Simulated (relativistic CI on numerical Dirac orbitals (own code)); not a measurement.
## Level scheme of Fl XXXVIII

These numbers are calculated, not measured: Dirac-Coulomb-Breit CI, orbitals from a KLI potential per configuration, a model potential for QED, unscaled Slater integrals (own radial code, finite nucleus).

Configuration list (outside the closed core [Kr] 4d10 4f14): 5s2.5p6.5d9, 5s2.5p6.5d8.5f, 5s2.5p5.5d10, 5s2.5p6.5d8.6s, 5s2.5p6.5d8.5g, 5s2.5p5.5d9.5f, 5s.5p6.5d10, 5s2.5p6.5d7.5f.6s, 5s2.5p6.5d8.6p, 5s2.5p5.5d9.5g, 5s.5p6.5d9.5f, 5s2.5p6.5d7.6s.6p, 5s2.5p6.5d8.6d, 5s2.5p5.5d9.6s, 5s2.5p6.5d7.6s2, 5s2.5p6.5d6.5f.6s2, 5s2.5p6.5d6.5g.6s2, 5s2.5p5.5d7.5f.6s2. Double excitations out of closed p, d and f shells are left out; levels of such configurations are missing from the list, as are those of other unlisted configurations, and high levels can miss mixing partners.

The lowest level is 5s2.5p6.5d9 2D_5/2, with 100 % of that term; Hund's rules for 5s2.5p6.5d9 give 2D with J = 5/2, in agreement.

```tsv
No.	Configuration	Term	J	E (cm⁻¹)	%	Next component (%)	Landé g
1	5s2.5p6.5d9	2D	5/2	0	100		1.196
2	5s2.5p6.5d9	2D	3/2	338822	100		0.795
3	5d8(1D).5f	2F°	5/2	1677656	27	27 4F°	1.142
4	5d8(3F).5f	4P°	3/2	1680442	31	16 4D°	1.471
5	5d8(3F).5f	4F°	7/2	1691327	42	17 2G°	1.162
6	5d8(3F).5f	2I°	13/2	1707642	44	33 4I°	1.070
7	5d8(3F).5f	4G°	9/2	1713293	35	20 2H°	1.114
8	5d8(1D).5f	2F°	5/2	1714647	38	19 4D°	1.104
9	5d8(3F).5f	4H°	11/2	1722971	38	27 2H°	1.102
10	5d8(1D).5f	2G°	7/2	1737329	33	23 4F°	1.080
11	5d8(1D).5f	2D°	3/2	1739132	28	21 4D°	1.081
12	5s2.5p5.5d10	2P°	3/2	1743571	39	33 5s2.5p6.5d8.5f 2D°	1.082
13	5d8(1D).5f	2H°	9/2	1753943	37	24 2G°	1.030
14	5d8(1D).5f	2P°	1/2	1759025	48	47 4D°	0.418
15	5d8(3F).5f	4I°	15/2	1777545	83	17 2K°	1.174
16	5d8(3F).5f	2P°	1/2	1782991	47	29 2S°	1.293
17	5d8(3F).5f	2G°	9/2	1784827	54	30 4F°	1.152
18	5d8(3F).5f	4H°	13/2	1792766	68	28 2I°	1.176
19	5d8(1S).5f	2F°	5/2	1802842	49	21 4G°	0.925
20	5d8(3F).5f	2F°	7/2	1807571	49	22 4D°	1.137
21	5d8(1D).5f	2H°	11/2	1811232	47	44 4G°	1.156
22	5d8(1D).5f	2G°	9/2	1837187	45	37 4F°	1.155
23	5d8(3F).5f	4G°	11/2	1852665	50	40 2H°	1.162
24	5d8(1D).5f	2D°	5/2	1855746	45	28 2F°	1.091
25	5d8(1D).5f	2P°	3/2	1866009	40	32 2D°	1.161
26	5d8(1G).5f	2D°	3/2	1885944	25	23 4S°	1.342
27	5d8(1S).5f	2F°	7/2	1900083	50	16 4D°	1.141
28	5s2.5p6.5d8.5f	2G°	7/2	1904259	28	23 4G°	1.091
29	5d8(1G).5f	2F°	5/2	1905982	26	22 4F°	1.129
30	5d8(3P).5f	4F°	3/2	2001524	77	13 2D°	0.539
31	5d8(3F).5f	4D°	1/2	2020845	44	31 4P°	1.215
32	5d8(3P).5f	4F°	5/2	2024440	36	32 4G°	0.872
33	5d8(3F).5f	4I°	11/2	2035955	62	24 2I°	0.970
34	5d8(3F).5f	4D°	3/2	2037911	35	29 2P°	1.051
35	5d8(3F).5f	4H°	9/2	2039848	47	31 2G°	1.006
36	5d8(3F).5f	4H°	7/2	2043473	35	26 4G°	0.911
37	5d8(1G).5f	2K°	13/2	2053817	78	13 2I°	0.964
38	5d8(3P).5f	2G°	9/2	2063277	32	25 2H°	0.993
39	5d8(1G).5f	2D°	5/2	2067246	36	27 2F°	1.053
40	5d8(3P).5f	4D°	1/2	2075102	59	19 4P°	0.715
41	5d8(1G).5f	2F°	7/2	2079676	46	26 2G°	1.072
42	5d8(3F).6s	4F	9/2	2082051	85	15 2G	1.296
43	5d8(3P).5f	4D°	3/2	2098439	53	18 4F°	1.017
44	5d8(3F).6s	2F	7/2	2102785	59	24 4F	1.119
45	5d8(3P).5f	4F°	9/2	2104472	49	31 4G°	1.220
```

Energies count from the lowest computed level; ° marks odd parity. Percentages are summed over parent terms; the parents shown are those of the largest component, closed shells are left out there.

The mean weight of the leading LS term, summed over parents, in these 45 levels is 48 %, and that of the leading jj configuration (from the same eigenvectors) 92 %, so jj coupling describes them better and the LS labels are nominal.

At this charge energies of transitions that change n are usually good to better than 1 %, and those within a shell (Δn = 0) to a few per cent.

LS names give the leading component of a level, which can be under half, so a name can repeat, a term be missing and a line seem to break the LS rules.

The run behind this needed 5.2 s of wall time on one thread of AMD EPYC 7R43 (Zen 3). The host was shared with other jobs, which can slow a run.
